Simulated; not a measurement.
Values are calculated unless marked as measured or tabulated.
Neutral actinium, 89 electrons, occupied as [Rn] 6d1 7s1.5 7p0.5 (fractional occupations, a model configuration). Code: a radial shooting solver on a logarithmic mesh with Libxc functionals. Model: scalar-relativistic Kohn-Sham, LDA (Slater exchange, VWN5 correlation), spin-polarised, spherical densities, finite nucleus; open shells are filled with parallel spins first (spin-orbit coupling, left out, can overturn this in heavy ions); Fermi nuclear charge, rms radius 5.6697 fm.

Unscreened Slater integrals over Kohn-Sham orbitals (cm^-1). They are taken over the spin-up orbitals.

| integral | value |
|---|---|
| F0(7p,7p) | 33209 |
| F2(7p,7p) | 18020 |
| F0(7p,6d) | 39483 |
| F2(7p,6d) | 15602 |
| G1(7p,6d) | 11587 |
| G3(7p,6d) | 8138.8 |
| F0(7p,7s) | 37906 |
| G1(7p,7s) | 20472 |
| F0(7p,6p) | 42227 |
| F2(7p,6p) | 9129.8 |
| G0(7p,6p) | 1543.5 |
| G2(7p,6p) | 2112.7 |
| F0(6d,6d) | 57777 |
| F2(6d,6d) | 29667 |
| F4(6d,6d) | 19397 |
| F0(6d,7s) | 50796 |
| G2(6d,7s) | 20826 |
| F0(6d,6p) | 70263 |
| F2(6d,6p) | 30466 |
| G1(6d,6p) | 30906 |
| G3(6d,6p) | 19261 |
| F0(7s,7s) | 46780 |
| F0(7s,6p) | 57404 |
| G1(7s,6p) | 5685.2 |
| F0(6p,6p) | 99930 |
| F2(6p,6p) | 54459 |

Derived for the open shells (J is the average intra-shell exchange parameter used in DFT+U). 6d: Racah B = F2/49 - 5 F4/441 = 385.5 cm^-1, C = 35 F4/441 = 1539 cm^-1, C/B = 3.99, F4/F2 = 0.654, J = (F2 + F4)/14 = 3505 cm^-1. 7p: J = F2/5 = 3604 cm^-1.

The calculation behind this took 0.4 s of wall time on one thread of Arm Neoverse N1. The host was shared with other jobs.
